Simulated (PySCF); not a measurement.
C6H6O, SMILES C#CCC1=CCO1. Heavy atoms are numbered as in [CH:1]#[C:2][CH2:3][C:4]1=[CH:5][CH2:6][O:7]1. Hydrogens are named by the atom that carries them.

The structure is a stationary point at B3LYP-D3(BJ)/def2-SVP. The structure was generated by enumeration, and PubChem lists no compound with its InChIKey, so it may never have been made. Other conformers were not sampled.

All values below come from ωB97X/def2-TZVP (PySCF).

ESP charges are fitted to the potential on shells at 1.4 to 2.0 van der Waals radii. Atomic charges (e), one atom of each kind:

```csv
atom,Mulliken,ESP fit,meta-Löwdin,IAO,Löwdin
C1 (CH),-0.05,-0.68,-0.21,-0.24,-0.10
C2,-0.20,0.42,-0.03,-0.02,-0.11
C3 (CH2),-0.23,-0.77,-0.22,-0.29,-0.20
C4,0.19,0.55,…,0.24,-0.25
C5 (CH),-0.34,-0.57,-0.27,-0.30,-0.18
C6 (CH2),0.04,0.08,…,-0.03,-0.23
O7,-0.32,-0.36,…,-0.40,0.21
H on C1,0.21,0.37,…,0.20,0.13
H on C3,0.16,0.27,…,0.18,0.17
H on C5,0.15,0.23,0.13,0.16,0.13
H on C6,0.11,0.10,0.12,0.15,0.13
```

Q: Some entries are withheld; supply them. (The exact figures need the calculation; the answer reports its results.)

A: 
- C4, meta-Löwdin: 0.23
- C6 (CH2), meta-Löwdin: 0.03
- O7, meta-Löwdin: -0.38
- H on C1, meta-Löwdin: 0.17
- H on C3, meta-Löwdin: 0.15

Computed Mayer and Wiberg (Löwdin basis) orders of the bonds:
```
bond   Mayer  Wiberg
-----  -----  ------
C1–C2   2.85    2.98
C2–C3   1.06    1.26
C3–C4   0.94    1.18
C4–C5   1.78    1.87
C5–C6   1.07    1.21
C4–O7   1.08    1.49
C6–O7   0.95    1.29
```
